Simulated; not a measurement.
Coulomb parameter of the 6d shell of the seaborgium ion Sg2+ in the model configuration [Rn] 5f14 6d3 7s1, as a second difference U = [E(n + 0.5) + E(n - 0.5) - 2 E(n)] / (0.5)^2 with all orbitals relaxed. "Bare": the charge of the atom changes with n. "Screened": the 7s shell takes up the change at fixed total charge, which measures U(6d,6d) + U(7s,7s) - 2 U(6d,7s). Method: scalar-relativistic Kohn-Sham, PBE, spin-unpolarised, spherical densities, finite nucleus; Fermi nuclear charge, rms radius 5.97 fm (estimated from 0.836 A^(1/3) + 0.57 fm); computed with a radial shooting solver on a logarithmic mesh with Libxc functionals.

| case | configuration | E - E(n) (eV) |
|---|---|---|
| start | [Rn] 5f14 6d3 7s1 | 0.000 |
| bare +0.5 | [Rn] 5f14 6d3.5 7s1 | -8.862 |
| bare -0.5 | [Rn] 5f14 6d2.5 7s1 | 11.322 |
| screened +0.5 | [Rn] 5f14 6d3.5 7s0.5 | 0.847 |
| screened -0.5 | [Rn] 5f14 6d2.5 7s1.5 | -0.752 |

U(bare) = 9.843 eV, U(screened by 7s) = 0.379 eV, against the Slater integral F0(6d,6d) = 11.954 eV with frozen orbitals.

Time and hardware: 5 timed runs behind this needed 0.25 s of wall time each, on one thread (processor not recorded).
